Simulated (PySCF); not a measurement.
# EPR parameters of C5H8NO

C5H8NO (doublet state).
Z-matrix (Å and degrees, GFN2-xTB geometry), rows numbered from 1:
```
N 
C   1  1.4039
C   2  1.4998  1  119.33
C   3  1.5342  2  104.95  1   121.77
C   4  1.5133  3  106.02  2    21.13
O   5  1.2017  4  125.70  3   166.55
C   2  1.4934  1  119.09  3   139.62
H   1  1.0107  2  113.63  3    44.56
H   1  1.0107  2  113.59  3   174.02
H   3  1.0910  2  111.81  1    -0.51
H   3  1.0968  2  110.61  1  -120.38
H   4  1.0893  3  114.15  2   143.72
H   4  1.0926  3  110.84  2   -94.48
H   7  1.0975  2  113.06  1   111.85
H   7  1.0940  2  113.28  1    -9.68
```

The hyperfine couplings belong to this conformer and change with its torsions.

As a line formula: `N[C]1CCC(=O)C1` [radical].

Theory: UKS B3LYP, pcH-1 on C H N O, non-relativistic, mean-field spin-orbit, GIAO in PySCF. One conformer (not necessarily the lowest) at the GFN2-xTB geometry, without solvent, vibrations or thermal averaging. A GFN2-xTB geometry isn't a minimum of the functional, and hyperfine couplings can be far from their values at a DFT geometry. Stability of the SCF solution: not tested.

```json
{"g1, g2, g3": "2.00207, 2.00260, 2.00325", "g_iso": "2.00264", "Form of g": "rhombic: the two nearest values differ by 45 % of g3 − g1", "⟨S²⟩": "0.7535 (exact 0.7500)", "α and β electrons": "27, 26", "Total energy": "-325.29444 Eh"}
```

Hyperfine couplings atom by atom, in mT; T1 to T3 are the principal values of the dipolar part (MHz turned into mT with g_iso):

| atom | isotope | a_iso | T1 | T2 | T3 | Mulliken spin population |
| --- | --- | --- | --- | --- | --- | --- |
| N1 | 14N | 0.25 | -0.39 | -0.38 | 0.76 | 0.15 |
| C2 | 13C | 5.12 | -2.58 | -2.54 | 5.12 | 0.82 |
| C3 | 13C | -0.30 | -0.09 | -0.03 | 0.12 | -0.06 |
| C4 | 13C | 0.60 | -0.11 | -0.07 | 0.17 | 0.03 |
| C5 | 13C | 0.98 | -0.07 | -0.06 | 0.13 | 0.01 |
| O6 | 17O | -0.01 | -0.11 | 0.01 | 0.10 | 0.00 |
| C7 | 13C | -0.33 | -0.09 | -0.04 | 0.13 | -0.06 |
| H8 | 1H | 0.30 | -0.43 | -0.23 | 0.66 | 0.00 |
| H9 | 1H | 0.38 | -0.43 | -0.23 | 0.66 | 0.00 |
| H10 | 1H | 0.59 | -0.15 | -0.13 | 0.28 | 0.02 |
| H11 | 1H | 3.10 | -0.19 | -0.16 | 0.35 | 0.03 |
| H12 | 1H | 0.19 | -0.08 | -0.05 | 0.13 | 0.00 |
| H13 | 1H | -0.13 | -0.09 | -0.07 | 0.16 | 0.00 |
| H14 | 1H | 3.44 | -0.19 | -0.16 | 0.35 | 0.04 |
| H15 | 1H | 1.46 | -0.14 | -0.12 | 0.27 | 0.03 |

The largest Mulliken spin populations are on C2 (+0.82), N1 (+0.15) and C3 (-0.06). The angles at C2 add up to 348.4°, so it is slightly pyramidal.

Under fast tumbling the dipolar parts average out, and these isotropic splittings remain: 2 × 1H (H14/H15, I = 1/2, 3 lines) with 2.45 mT, 2 × 1H (H10/H11, I = 1/2, 3 lines) with 1.85 mT, 2 × 1H (H8/H9, I = 1/2, 3 lines) with 0.34 mT, 1 × 14N (N1, I = 1, 3 lines) with 0.25 mT and 2 × 1H (H12/H13, I = 1/2, 3 lines) with 0.03 mT.

Class means assume fast exchange of nuclei equivalent by connectivity; if that motion is slow, each nucleus keeps its own coupling. The 1H value of +51.7 MHz is a mean of couplings from 16.5 to 86.9 MHz in this one geometry, not an average over conformers. The 1H value of +68.7 MHz is a mean of couplings from 40.9 to 96.5 MHz in this one geometry, not an average over conformers.

The 13C coupling of C2 (143.6 MHz) shows only in satellite lines or after enrichment, since that isotope makes up about 1.07 % of natural carbon.

The run took 54 s (with the writing of density and orbital grids) on one thread of an Arm Neoverse V1, on a shared host, and the process peaked at 1.0 GiB of memory.
